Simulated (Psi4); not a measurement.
# Worked example: vertical ionisation energy of SnHSCl (SMILES [SH][Sn][Cl])

The species is SnHSCl (4 atoms), meant as a singlet with charge 0. As SMILES, `[SH][Sn][Cl]`. The shape is that of a PBE0-D4/def2-TZVP optimisation.

Both states at this one shape; open shells run unrestricted unless said. 1 Eh = 27.2114 eV.

```
                              level  program  singlet SnHSCl (Eh)  doublet SnHSCl+ (Eh)  HOMO of the first (eV)
     PBE0/def2-SVP (core potential)     Psi4         -1072.827743          -1072.480390                   -7.36
CAM-B3LYP/def2-SVP (core potential)     Psi4         -1073.111164          -1072.760897                   -8.49
    HSE06/def2-SVP (core potential)     Psi4         -1072.863494          -1072.515833                   -6.98
```

Work out the vertical ionisation energy at each level.


1. PBE0/def2-SVP (core potential): -1072.480390 − (-1072.827743) = 0.347353 Eh = 9.45 eV; −ε(HOMO) = 7.36 eV.
2. CAM-B3LYP/def2-SVP (core potential): -1072.760897 − (-1073.111164) = 0.350267 Eh = 9.53 eV; −ε(HOMO) = 8.49 eV.
3. HSE06/def2-SVP (core potential): -1072.515833 − (-1072.863494) = 0.347661 Eh = 9.46 eV; −ε(HOMO) = 6.98 eV.

No measured value is set beside it here; the levels span 9.45 to 9.53 eV. Spin-orbit coupling is left out.

Time and hardware: 6 timed runs behind this (inputs of 4 atoms) took 14 to 59 s of wall time each (median 32 s), on one thread of various AMD EPYC and Intel Xeon processors. The hosts were shared with other jobs.
